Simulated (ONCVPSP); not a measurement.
Building the ONCV potential for Ac (Z = 89) (PBE, scalar-relativistic).

actinium, optimised norm-conserving Vanderbilt (ONCV), made with ONCVPSP 4.0.1 (PBE, scalar-relativistic). Core [Xe] 4f14 5d10, reference 6s2 6p6 6d1 7s2. Waves: 6s+7s: rc 3.05 bohr, ncon 4, nbas 8, qcut 2.2 1/bohr, 2 projectors; 6p: rc 2.85 bohr, ncon 4, nbas 7, qcut 4.2 1/bohr, 2 projectors, debl 1.5 Ha; 6d: rc 3.00 bohr, ncon 4, nbas 8, qcut 2 1/bohr, 2 projectors, debl 3.2 Ha; f scattering state at 0.3 Ha: rc 3.05 bohr, ncon 3, nbas 7, qcut 3.1 1/bohr, 2 projectors, debl 0.5 Ha. Local part: polynomial inside 2.15 bohr (lpopt 5, dvloc0 6 Ha). Core correction: polynomial model core, fcfact 0.55.

In the f channel the program set the typed energies aside and used 0.001, 0.501 Ha.

- Cutoffs needed: 7.7 Ha and 23 Ha (the cutoffs (Ha) at which the residual kinetic energy of the hardest occupied pseudo-wave falls to 1 and 0.1 mHa per electron) The cutoffs count occupied waves only; projector 1 of the f channel, the hardest unoccupied one, needs 37 Ha at the loose tolerance.
- Ghost test: no bound ghost flagged; no localised positive-energy state flagged
- Configuration tests: 1 of 4 tests not solved or not reliable
- rms error of d²Exc/dni dnj: 4.62 mHa without and 1.77 mHa with the model core

The ONCVPSP run behind this took 7.2 s of wall time on one thread (processor not recorded).
